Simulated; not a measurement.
Stepwise reaction of `[SiH3]S[SiH2]S[SiH3]` with methanol, as a gas-phase model of exchange steps in deposition or etching. ΔE in kJ/mol.

Computed with an electronic-structure code on PBE0-D4/def2-TZVP structures; ΔE is electronic, products minus reactants. CCSD(T)/CBS adds triple-zeta CCSD(T) − MP2 to the extrapolated MP2 energy (def2 sets, frozen cores). This one scheme is used for every species. DFT in def2-TZVPP. B3LYP here is the variant with VWN-RPA as its local correlation; programs differ in this. One conformer a species, not always the lowest.

```tsv
step	reaction	PBE-D4	B3LYP-D4	ωB97M-V	CCSD(T)/CBS
2	`CO[SiH2]S[SiH3]` + CH₃OH → `CO[SiH2]OC` + `[SiH3]S`	-23.9	-38.7	-37.4	-35.5
```

(1) Give the row of step 1, `[SiH3]S[SiH2]S[SiH3]` + CH₃OH → `CO[SiH2]S[SiH3]` + `[SiH3]S`. (An estimate is asked.)

(2) By hand: ΔE of the 2 steps together at CCSD(T)/CBS.

Answers

(1) The program gave:
```csv
step,reaction,PBE-D4,B3LYP-D4,ωB97M-V,CCSD(T)/CBS
1,`[SiH3]S[SiH2]S[SiH3]` + CH₃OH → `CO[SiH2]S[SiH3]` + `[SiH3]S`,-14.2,-27.7,-27.6,-25.3
```

(2) (-25.3) + (-35.5) = -60.8 kJ/mol, or -30.4 kJ/mol a step.

In ΔE each step is lower than the one before. All are downhill at CCSD(T)/CBS. PBE-D4 differs from CCSD(T)/CBS by 11.1 to 11.6 kJ/mol a step. Isolated molecules leave out the surface, adducts and barriers. Largest T1 diagnostic: 0.012.

Wall times of runs on species here (6 to 13 atoms): PBE-D4/def2-TZVPP single point (5 runs), 1.4 to 3.6 s each on 2 to 4 threads, plus one NVIDIA H100 GPU for one of the runs; PBE0-D4/def2-TZVP vibrational analysis (4 runs), 28 s to 3.7 min each on 2 to 4 threads. They ran on AMD EPYC 7R13 or Intel Xeon Platinum 8259CL (where recorded). Some hosts and some GPUs were shared with other jobs. The program was a development build.
